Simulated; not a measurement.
Results of a calculation; reference values are marked as such.
Ionisation ladder of berkelium, from Bk LXXXIX to Bk XCVII. Each ion is in the ground configuration listed by NIST, and IE = E(next ion) - E(this ion), with E = 0 for the bare nucleus. Code: a radial shooting solver on a logarithmic mesh with Libxc functionals. Model: non-relativistic Kohn-Sham, LDA (Slater exchange, Perdew-Wang correlation), spin-unpolarised, spherical densities, point nucleus; relativity is left out, which matters for an element this heavy.

species    configuration  E (hartree)  IE, Delta-SCF (eV)  -e(HOMO) (eV)  HOMO  <r> HOMO (bohr)  IE, NIST (eV)    kind  error (eV)
Bk LXXXIX   [He] 2s2 2p5  -16949.4071               28236          28018    2p           0.0537          28800  theory      -563.9
Bk XC       [He] 2s2 2p4  -15911.7488               28673          28455    2p           0.0535          29300  theory      -626.6
Bk XCI      [He] 2s2 2p3  -14858.0223               29111          28892    2p           0.0533          29800  theory      -689.1
Bk XCII     [He] 2s2 2p2  -13788.2155               29548          29330    2p           0.0531          35500  theory     -5952.2
Bk XCIII    [He] 2s2 2p1  -12702.3537               29982          29766    2p           0.0528          36200  theory     -6217.9
Bk XCIV         [He] 2s2  -11600.5327               30587          30411    2s           0.0628          37000  theory     -6413.4
Bk XCV          [He] 2s1  -10476.4951               30919          30760    2s           0.0627          37458  theory     -6538.4
Bk XCVI             [He]   -9340.2356              126404         125673    1s           0.0155         146917  theory    -20513.5
Bk XCVII             1s1   -4694.9913              127757         127121    1s           0.0155         149398  theory    -21640.8

Reference values: NIST Atomic Spectra Database (exp. = measured, semi-emp. = semi-empirical, theory = theoretical value adopted there). Errors are taken from the NIST values before rounding. The ionisation energy per charge of the ion left behind rises most, in proportion, at Bk XCVI ([He]), from 325.47 to 1316.7 eV. Relativity is left out here, which matters for elements this heavy. Spin polarisation and multiplet splitting are left out, so open shells lie too high by an amount that depends on their filling.

Beside tabulated values, note that spin-unpolarised runs miss the spin-polarisation part of the exchange energy of open shells.

Cost: 9 timed runs behind this took 0.02 to 0.04 s of wall time each (median 0.03 s), on one thread (processor not recorded).
